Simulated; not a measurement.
Task: The mean radii <r> (bohr) of the occupied orbitals of an atom or ion are listed with their occupations. Method: non-relativistic Kohn-Sham, LB94 model potential, spin-polarised, spherical densities, point nucleus; computed with a radial shooting solver on a logarithmic mesh with Libxc functionals.

| orbital | occ. | <r> |
|---|---|---|
| 1s | 2 | 0.01492 |
| 2s | 2 | 0.06032 |

Name the element and its charge. Open shells, if any, are filled with parallel spins first.

Result: Z = 101, mendelevium, charge +97: Md97+ in [He] 2s2. The 1s radius gives Z: for a bare nucleus <r> = 1.5/Z, 0.01485 bohr for Z = 101, and screening makes it slightly larger (0.01492 here). The occupations add up to 4, and the charge is Z minus that.

Time and hardware: the run behind this took 0.05 s of wall time on one thread (processor not recorded).
